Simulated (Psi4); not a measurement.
Cl₂O₂W, triplet, at a GFN2-xTB geometry (such geometries of metal compounds can be far from the true shape) (the triplet is an excited state: W(VI) is d⁰, and the ground state is a closed-shell singlet) (core potentials on W).

Input for Psi4:
```
memory 2 GB

molecule mol {
0 3
W     0.374338   -0.074154    0.122705
O     1.492717   -0.628278   -1.013929
O     0.748204    0.184364    1.748483
Cl   -0.979501    1.605419   -0.736271
Cl   -1.704522   -1.073729   -0.143527
}

set {
  basis def2-svpd
  reference uks
  scf_type pk
  puream true
  d_convergence 1e-8
  dft_radial_points 99
  dft_spherical_points 590
}

energy('b3lyp5')
print_variables()
```

Question: What does this run give for the total energy, nuclear repulsion energy, number of basis functions, dipole moment?

Answer: 
The total energy is -1137.4354 Eh. The nuclear repulsion energy comes out as 330.0705 Eh and the number of basis functions comes out as 135. The dipole moment is 2.91 D.

These values belong to the state on which the SCF converged, which isn't shown to be the lowest.

Question: Roughly what does it cost on one core?

Answer: around 40 core-seconds (rough).
